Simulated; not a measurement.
One composition, many first guesses: H8NSi3, drawn as [SiH2]N([SiH3])[SiH3]. Multiplicity 2 throughout.

Start A:

```xyz
12

Si    -1.5506     1.1617    -0.0601
N     -0.0987     0.1917    -0.0475
Si    -0.1899    -1.5419    -0.1738
Si     1.4580     0.9365     0.1848
H     -2.3717     0.8082    -1.2151
H     -2.2684     1.0473     1.2100
H     -0.3755    -2.1004     1.1645
H      1.0735    -1.9900    -0.7538
H     -1.3055    -1.9040    -1.0468
H      1.7504     1.8523    -0.9234
H      2.4351    -0.1547     0.2239
H      1.4434     1.6933     1.4372
```
Charge 0, spin multiplicity 2.

Level of theory: PBE/def2-TZVP, unrestricted.

```json
[
 {"": "A", "start": "torsions set: Si3-N2-Si4-H10 = 120 deg, Si4-N2-Si3-H7 = 90 deg", "first stationary point": "minimum", "final structure": "same bonds", "point group; torsions Si3-N2-Si4-H10, Si4-N2-Si3-H7 (°)": "C1; 60, 109", "ΔE (kcal/mol)": "0.0"},
 {"": "B", "start": "reference geometry (rough xTB geometry)", "first stationary point": "minimum", "final structure": "same bonds", "point group; torsions Si3-N2-Si4-H10, Si4-N2-Si3-H7 (°)": "C1; -60, -130", "ΔE (kcal/mol)": "0.0"},
 {"": "C", "start": "torsions set: Si3-N2-Si4-H10 = 180 deg, Si4-N2-Si3-H7 = 60 deg", "first stationary point": "minimum", "final structure": "same bonds", "point group; torsions Si3-N2-Si4-H10, Si4-N2-Si3-H7 (°)": "C1; 180, 109", "ΔE (kcal/mol)": "0.0"},
 {"": "D", "start": "flat 2D drawing taken as the geometry", "first stationary point": "saddle of order 5 (C2v; mode on H; against the end: N–Si 1.72/1.87 against 1.75/1.76 Å; H–Si 1.48/1.51/1.53 against 1.49/1.50 Å; sorted bond angles differing by up to 67°, perhaps another electronic state)", "final structure": "same bonds", "point group; torsions Si3-N2-Si4-H10, Si4-N2-Si3-H7 (°)": "C1; 109, -60", "ΔE (kcal/mol)": "0.0"},
 {"": "E", "start": "torsions set: Si3-N2-Si4-H10 = -60 deg, Si4-N2-Si3-H7 = 90 deg", "first stationary point": "minimum", "final structure": "same bonds", "point group; torsions Si3-N2-Si4-H10, Si4-N2-Si3-H7 (°)": "C1; -60, 109", "ΔE (kcal/mol)": "0.0"},
 {"": "F", "start": "torsions set: Si3-N2-Si4-H10 = 60 deg, Si4-N2-Si3-H7 = 0 deg", "first stationary point": "minimum", "final structure": "same bonds", "point group; torsions Si3-N2-Si4-H10, Si4-N2-Si3-H7 (°)": "C1; 60, -11", "ΔE (kcal/mol)": "0.0"},
 {"": "G", "start": "torsions set: Si3-N2-Si4-H10 = 60 deg, Si4-N2-Si3-H7 = 180 deg", "first stationary point": "minimum", "final structure": "same bonds", "point group; torsions Si3-N2-Si4-H10, Si4-N2-Si3-H7 (°)": "C1; 11, -180", "ΔE (kcal/mol)": "0.0"}
]
```

A symmetric start tends to keep its symmetry and may stop on a saddle point; such points were followed down their imaginary modes. ΔE is the electronic energy of the final structure above the lowest one found. Bonds are judged by distance (1.2 times the sum of covalent radii, 1.32 for bridging hydrogen, 1.5 where pieces are held stiffly; atoms across a flat four-ring of two O, N, S or halogen bridges, and doubly bridged s-block atoms, are not joined). A few starts can't show that the lowest structure is among them.
